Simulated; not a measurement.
Species: Cr3+. Configuration: [Ar] 3d3 (the NIST ground configuration). All-electron calculation, scalar-relativistic Kohn-Sham, BLYP, spin-polarised, spherical densities, point nucleus; open shells are filled with parallel spins first. Program: a radial shooting solver on a logarithmic mesh with Libxc functionals.

Normalised radial functions P(r) = r R(r), r in bohr:

| r | 2p down | 3d up |
|---|---|---|
| 0.003528 | 0.0056 | 0.0000 |
| 0.004009 | 0.0071 | 0.0000 |
| 0.004593 | 0.0092 | 0.0000 |
| 0.005221 | 0.0117 | 0.0000 |
| 0.005934 | 0.0149 | 0.0000 |
| 0.006744 | 0.0190 | 0.0000 |
| 0.007726 | 0.0245 | 0.0001 |
| 0.008781 | 0.0310 | 0.0001 |
| 0.009981 | 0.0393 | 0.0001 |
| 0.01143 | 0.0505 | 0.0002 |
| 0.013 | 0.0638 | 0.0002 |
| 0.01477 | 0.0803 | 0.0003 |
| 0.01679 | 0.1010 | 0.0005 |
| 0.01923 | 0.1283 | 0.0007 |
| 0.02186 | 0.1602 | 0.0010 |
| 0.02484 | 0.1992 | 0.0015 |
| 0.02824 | 0.2467 | 0.0021 |
| 0.03235 | 0.3079 | 0.0030 |
| 0.03677 | 0.3771 | 0.0043 |
| 0.04179 | 0.4588 | 0.0061 |
| 0.0475 | 0.5541 | 0.0085 |
| 0.05441 | 0.6711 | 0.0122 |
| 0.06185 | 0.7959 | 0.0169 |
| 0.07029 | 0.9340 | 0.0233 |
| 0.08053 | 1.0928 | 0.0326 |
| 0.09153 | 1.2495 | 0.0444 |
| 0.104 | 1.4076 | 0.0599 |
| 0.1182 | 1.5596 | 0.0800 |
| 0.1355 | 1.7039 | 0.1076 |
| 0.154 | 1.8126 | 0.1405 |
| 0.175 | 1.8837 | 0.1812 |
| 0.1989 | 1.9073 | 0.2306 |
| 0.2278 | 1.8723 | 0.2931 |
| 0.259 | 1.7795 | 0.3613 |
| 0.2943 | 1.6314 | 0.4377 |
| 0.3372 | 1.4234 | 0.5260 |
| 0.3832 | 1.1951 | 0.6127 |
| 0.4356 | 0.9543 | 0.6986 |
| 0.495 | 0.7206 | 0.7791 |
| 0.5672 | 0.4996 | 0.8525 |
| 0.6446 | 0.3297 | 0.9037 |
| 0.7326 | 0.2012 | 0.9319 |
| 0.8327 | 0.1126 | 0.9337 |
| 0.954 | 0.0545 | 0.9057 |
| 1.084 | 0.0246 | 0.8529 |
| 1.232 | 0.0098 | 0.7781 |
| 1.401 | 0.0034 | 0.6863 |
| 1.605 | 0.0009 | 0.5768 |
| 1.824 | 0.0002 | 0.4693 |
| 2.073 | 0.0000 | 0.3644 |
| 2.375 | 0.0000 | 0.2625 |
| 2.699 | 0.0000 | 0.1807 |
| 3.068 | 0.0000 | 0.1155 |
| 3.486 | 0.0000 | 0.0678 |
| 3.994 | 0.0000 | 0.0346 |
| 4.54 | 0.0000 | 0.0164 |
| 5.16 | 0.0000 | 0.0069 |
| 5.864 | 0.0000 | 0.0025 |
| 6.719 | 0.0000 | 0.0007 |
| 7.636 | 0.0000 | 0.0002 |

2p down: eigenvalue -600.46 eV, 0 radial nodes, <r> = 0.260 bohr, 90 % of the charge inside 0.426 bohr. 3d up: eigenvalue -40.297 eV, 0 radial nodes, <r> = 1.10 bohr, 90 % of the charge inside 1.83 bohr.

The run behind this took 0.13 s (wall time) on one thread (processor not recorded).
